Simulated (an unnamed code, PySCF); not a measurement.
This unnamed-code input computes a PBE0/def2-TZVPD energy:

Unnamed-code input:
```yaml
crystal:
  periodic: [false, false, false]
  atoms:
    - {symbol: Ga, position_ang: [1.69086545, -0.00603999, 0.00379192]}
    - {symbol: Ga, position_ang: [-1.69086545, 0.00603999, -0.00379192]}
    - {symbol: Cl, position_ang: [0.00602372, 1.68750091, 0.00189410]}
    - {symbol: H, position_ang: [2.29560098, -0.00980256, 1.43274245]}
    - {symbol: H, position_ang: [2.30201533, -0.00662072, -1.42243188]}
    - {symbol: Cl, position_ang: [-0.00602372, -1.68750091, -0.00189410]}
    - {symbol: H, position_ang: [-2.30201533, 0.00662072, 1.42243188]}
    - {symbol: H, position_ang: [-2.29560098, 0.00980256, -1.43274245]}
basis:
  gaussian:
    orbitals: def2-TZVPD
hamiltonian:
  xc: {name: PBE0}
output: {forces: true}
```

Task: Write an input for the same energy in PySCF and say what it gives.

Result: 
```python
from pyscf import gto, scf, dft

mol = gto.M(
    atom='''
    Ga    1.69086545   -0.00603999    0.00379192
    Ga   -1.69086545    0.00603999   -0.00379192
    Cl    0.00602372    1.68750091    0.00189410
    H     2.29560098   -0.00980256    1.43274245
    H     2.30201533   -0.00662072   -1.42243188
    Cl   -0.00602372   -1.68750091   -0.00189410
    H    -2.30201533    0.00662072    1.42243188
    H    -2.29560098    0.00980256   -1.43274245
    ''',
    basis='def2-tzvpd',
    charge=0,
    spin=0,
    verbose=4,
)

mf = dft.RKS(mol, xc='pbe0').density_fit(auxbasis='def2-universal-jkfit')
mf.grids.level = 3
mf.conv_tol = 1e-9
mf.max_cycle = 100
mf.max_memory = 1500
mf.kernel()
if not mf.converged:
    mf = mf.newton()
    mf.kernel(mf.make_rdm1())
mf.analyze()
```
It gives -4771.84280 Eh, and the unnamed code -4771.84273 Eh, a difference of 0.07 mEh, from the treatment of integrals and grids.
